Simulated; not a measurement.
Ionisation ladder of astatine, from At22+ to At43+. Each ion is in the ground configuration listed by NIST, and IE = E(next ion) - E(this ion). Calculated with a radial shooting solver on a logarithmic mesh with Libxc functionals: Dirac Kohn-Sham, PBE, spin-unpolarised, spherical densities, point nucleus; open shells are shared between the two j in proportion to 2j + 1.

species           configuration  IE, Delta-SCF (eV)  <r> HOMO (bohr)  IE, NIST (eV)    kind  error (eV)
At22+    [Kr] 4d10 4f14 5s2 5p1              593.17            0.800            630  theory       -36.8
At23+        [Kr] 4d10 4f14 5s2              704.68            0.719            720  theory       -15.3
At24+        [Kr] 4d10 4f14 5s1              736.35            0.714            750  theory       -13.6
At25+            [Kr] 4d10 4f14              843.53            0.399            790  theory       +53.5
At26+            [Kr] 4d10 4f13              896.99            0.393            860  theory       +37.0
At27+            [Kr] 4d10 4f12              951.62            0.388            920  theory       +31.6
At28+            [Kr] 4d10 4f11              1007.4            0.383            990  theory       +17.4
At29+            [Kr] 4d10 4f10              1064.3            0.378           1050  theory       +14.3
At30+             [Kr] 4d10 4f9              1122.3            0.373           1120  theory        +2.3
At31+             [Kr] 4d10 4f8              1181.5            0.369           1180  theory        +1.5
At32+             [Kr] 4d10 4f7              1241.7            0.364           1250  theory        -8.3
At33+             [Kr] 4d10 4f6              1303.0            0.360           1320  theory       -17.0
At34+             [Kr] 4d10 4f5              1365.4            0.356           1380  theory       -14.6
At35+             [Kr] 4d10 4f4              1428.8            0.352           1450  theory       -21.2
At36+             [Kr] 4d10 4f3              1493.3            0.348           1510  theory       -16.7
At37+             [Kr] 4d10 4f2              1558.8            0.344           1590  theory       -31.2
At38+             [Kr] 4d10 4f1              1625.4            0.341           1650  theory       -24.6
At39+                 [Kr] 4d10              1963.7            0.362           1948  theory       +15.7
At40+                  [Kr] 4d9              2027.2            0.360           2007  theory       +20.2
At41+                  [Kr] 4d8              2091.3            0.357           2071  theory       +20.3
At42+                  [Kr] 4d7              2155.9            0.355           2139  theory       +16.9
At43+                  [Kr] 4d6              2221.2            0.352           2203  theory       +18.2

Reference values: NIST Atomic Spectra Database (exp. = measured, semi-emp. = semi-empirical, theory = theoretical value adopted there). The ionisation energy per charge of the ion left behind rises most, in proportion, at At39+ ([Kr] 4d10), from 41.676 to 49.092 eV. Spin polarisation and multiplet splitting are left out, so open shells lie too high by an amount that depends on their filling. Sharing an open shell by 2j + 1 raises it above the true ground level by a part of the spin-orbit splitting, which enters the differences from NIST.

Beside tabulated values, note that spin-unpolarised runs miss the spin-polarisation part of the exchange energy of open shells.

Cost: 23 timed runs behind this needed 0.15 to 0.2 s of wall time each (median 0.17 s), on one thread (processor not recorded).
